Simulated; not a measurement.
Calculated with an electronic-structure code (gas phase, PBE0-D4/def2-TZVP geometries, no zero-point term in ΔE). CCSD(T)/CBS adds triple-zeta CCSD(T) − MP2 to the extrapolated MP2 energy (def2 sets, frozen cores). Functionals use def2-TZVPP. B3LYP here is the variant with VWN-RPA as its local correlation; programs differ in this. def2 core potentials past Kr. For Ge, I outer-core shells are correlated without core-valence functions, which leaves a few kJ/mol of doubt a bond. Scalar relativity is left out up to krypton. Each species was taken in one conformer, which may not be the lowest.

`O[SiH2]I` + `C[NH][GeH3]` → `C[N]([GeH3])[SiH2]O` + HI  (ligand exchange at the Si–I bond)

`O[SiH2]I`:

```xyz
6

O     1.064    0.359   -0.753
Si   -0.356    0.189    0.040
I    -0.783   -2.150    0.615
H     1.860    0.024   -0.338
H    -0.378    0.929    1.323
H    -1.407    0.648   -0.888
```

`C[NH][GeH3]`:

Z-matrix (Å, degrees):
```
C
N 1 1.450
H 1 1.100 2 114.8
H 1 1.094 2 110.2 3 121.9
H 1 1.094 2 109.5 3 -120.8
Ge 2 1.838 1 118.0 3 67.0
H 2 1.010 1 111.6 3 -66.0
H 6 1.549 2 113.3 1 -56.3
H 6 1.536 2 107.2 1 -177.3
H 6 1.537 2 107.0 1 63.0
```

`C[N]([GeH3])[SiH2]O`:

```xyz
14

C    -0.125   -0.999   -1.239
N    -0.145    0.075   -0.257
Ge    0.927    1.523   -0.652
Si   -0.895   -0.136    1.266
O     0.043   -0.755    2.475
H    -0.886   -1.749   -1.000
H     0.844   -1.513   -1.286
H    -0.348   -0.624   -2.244
H     0.477    2.090   -2.013
H     0.760    2.554    0.470
H     2.397    1.071   -0.767
H    -1.287    1.192    1.785
H    -2.049   -1.049    1.034
H     0.285   -1.680    2.427
```

HI:

Z-matrix (Å, degrees):
```
I
H 1 1.610
```

```json
{"level": "B3LYP", "ΔE (kJ/mol)": "21.6"}
{"level": "MP2/def2-TZVPP", "ΔE (kJ/mol)": "11.9"}
{"level": "SCS-MP2/def2-QZVPP", "ΔE (kJ/mol)": "15.4"}
{"level": "MP2/CBS(def2)", "ΔE (kJ/mol)": "21.1"}
```

(1) What does CCSD(T)/CBS give? (Best estimate.)

Largest T1 diagnostic among the species: 0.012.

Results:

(1) The program gave: +15.6 kJ/mol. The listed levels differ from it by 6.0, -3.7, -0.2, 5.5 kJ/mol.

The D4 term adds −8.2 kJ/mol with B3LYP and −4.9 kJ/mol with PBE0; it sums over pairs of atoms, weighted by their polarisabilities, and B3LYP, whose exchange is more repulsive, gets the larger term. In def2-TZVPP, CCSD(T) changes the Hartree–Fock value by −16.7 kJ/mol (the triples alone add −1.3 kJ/mol) and MP2 changes it by −11.2 kJ/mol.

CCSD(T)/CBS has its own doubt, a few kJ/mol and more with outer-core shells, so smaller differences from it don't rank the levels.

Wall times of runs on species here (2 to 14 atoms): CCSD(T)/def2-QZVPP single point, 2.6 s on 2 threads; PBE0-D4/def2-TZVPP single point (4 runs), 0.35 to 14 s each on 2 threads, plus one NVIDIA H100 GPU for one of the runs; MP2/def2-QZVPP single point (3 runs), 6.5 to 35 s each on 2 threads, plus one NVIDIA H100 GPU for one of the runs; CCSD(T)/def2-TZVPP single point (4 runs), 0.8 s to 2.7 min each on 2 threads, plus one NVIDIA H100 GPU for one of the runs; PBE0-D4/def2-TZVP relaxation (4 runs), 2 s to 1.9 min each on 2 threads, plus one NVIDIA H100 GPU for one of the runs; PBE0-D4/def2-TZVP vibrational analysis (3 runs), 3.6 s to 2.8 min each on 2 threads. They ran on AMD EPYC or AMD EPYC 7R13 (where recorded). Some hosts and some GPUs were shared, and the program was a development build.
